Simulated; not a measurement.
Method: frozen-core CCSD(T)/cc-pVTZ // B3LYP-D3(BJ)/def2-TZVP. The geometry is that of the parent before the electron was removed.

Input:
```yaml
crystal:
  periodic: [false, false, false]
  atoms:
    - { symbol: N, position_ang: [-1.64462, -0.361101, -0.195201] }
    - { symbol: C, position_ang: [-0.45774, -0.146506, 0.408714] }
    - { symbol: C, position_ang: [0.720809, 0.185526, -0.192172] }
    - { symbol: Si, position_ang: [2.19269, 0.420289, 0.877769] }
    - { symbol: H, position_ang: [-2.463827, -0.602372, 0.331536] }
    - { symbol: H, position_ang: [-1.733982, -0.282766, -1.193666] }
    - { symbol: H, position_ang: [-0.49104, -0.261374, 1.489545] }
    - { symbol: H, position_ang: [0.71147, 0.290713, -1.275794] }
    - { symbol: H, position_ang: [3.16624, 0.757591, -0.250732] }
basis:
  gaussian: { orbitals: cc-pVTZ }
correlation:
  method: ccsd_t
total_charge: 1
magnetization:
  spin_polarized: true
  initial_magnetization: 1
```

Output:

```
WARN dft: RAYON_NUM_THREADS=2 ignored (pool sized by the plan → 2); use --threads N
Functional definition: HF
1118 factors; integrals over basis functions are off by at most 1.3e-3 eV
mean field evaluation 1: about -11468.8960 eV, gradient 3.8e1 eV
mean field evaluation 2: about -11468.9043 eV, gradient 3.8e1 eV
mean field evaluation 4: about -11476.7545 eV, gradient 3.5e0 eV
mean field evaluation 8: about -11476.9182 eV, gradient 2.4e-1 eV
mean field evaluation 16: about -11476.9265 eV, gradient 1.8e-6 eV
mean field evaluation 32: about -11476.9265 eV, gradient 2.3e-2 eV
mean field evaluation 64: about -11476.6521 eV, gradient 3.8e-2 eV
mean field evaluation 96: about -11476.4584 eV, gradient 5.8e-3 eV
mean field evaluation 128: about -11473.1819 eV, gradient 9.6e0 eV
mean field evaluation 160: about -11473.5432 eV, gradient 3.8e-1 eV
mean field evaluation 192: about -11476.4537 eV, gradient 2.4e-1 eV
mean field evaluation 224: about -11474.1877 eV, gradient 3.9e0 eV
mean field evaluation 256: about -11474.4361 eV, gradient 1.9e0 eV
mean field evaluation 288: about -11469.2901 eV, gradient 8.7e0 eV
mean field evaluation 320: about -11476.6440 eV, gradient 1.0e-1 eV
mean field -11476.92654455 eV, -421.7692711719 hartree, gradient 1.8e-6 eV, S^2 0.816173; 11 other end points of the search recorded, 0 dependent functions left out
determinant -11476.92654455 eV, -421.7692711719 hartree, with singles and doubles -11494.51143039 eV, -422.4155038070 hartree
determinant -11476.65222697 eV, -421.7591901869 hartree, with singles and doubles -11493.90402079 eV, -422.3931819159 hartree
determinant -11476.62105922 eV, -421.7580447933 hartree, with singles and doubles -11494.19893743 eV, -422.4040199027 hartree
determinant -11476.45838033 eV, -421.7520664542 hartree, with singles and doubles -11493.84096107 eV, -422.3908645140 hartree
determinant -11474.69098727 eV, -421.6871159574 hartree, with singles and doubles -11491.83817969 eV, -422.3172636560 hartree
determinant -11473.91335231 eV, -421.6585383997 hartree, with singles and doubles -11491.50241400 eV, -422.3049244945 hartree
determinant -11473.54912072 eV, -421.6451531356 hartree, with singles and doubles -11491.49111039 eV, -422.3045090943 hartree
determinant -11476.92654455 eV, -421.7692711719 hartree, with singles and doubles -11494.30624383 eV, -422.4079633402 hartree
determinant -11476.62105922 eV, -421.7580447933 hartree, with singles and doubles -11494.21920861 eV, -422.4047648548 hartree
8 core orbitals not correlated
reference -11476.92654455 eV, -421.7692711719 hartree; 11, 10 occupied and 175, 176 virtual orbitals, 1118 factors
second order -16.47586896 eV of doubles, -0.00000000 eV of singles
cycle   1  -17.37969810 eV  change    1.2e-6 eV  update   4.8e-6
perturbative correction -0.84420860 eV, -0.0310240938 hartree
Total energy: -11495.15045125 eV, -422.4389873904 hartree
```

Cost: about 100 core-minutes (a rough figure).
